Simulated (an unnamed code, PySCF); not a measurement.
Input for the unnamed code:
Unnamed-code input:
```yaml
crystal:
  periodic: [false, false, false]
  atoms:
    - {symbol: Si, position_ang: [-0.00000000, -0.00000000, -1.05277662]}
    - {symbol: Cl, position_ang: [0.00000000, 0.00000000, 0.86699251]}
basis:
  gaussian:
    orbitals: cc-pVTZ
hamiltonian:
  xc: cam_b3lyp
total_charge: 1
accuracy: high
```

Problem. Convert this to an input for PySCF.

Solution. One answer among several that fit: 
```python
from pyscf import gto, scf, dft

mol = gto.Mole()
mol.atom = '''
    Si   -0.00000000   -0.00000000   -1.05277662
    Cl    0.00000000    0.00000000    0.86699251
'''
mol.basis = 'cc-pvtz'
mol.charge = 1
mol.verbose = 4
mol.build()

mf = dft.RKS(mol)
mf.xc = 'camb3lyp'
mf.grids.atom_grid = (99, 590)
mf.grids.prune = None
mf.kernel()
```

Both were run: the unnamed code gave -749.439263 Eh and PySCF -749.439263 Eh, 0.000 mEh apart.
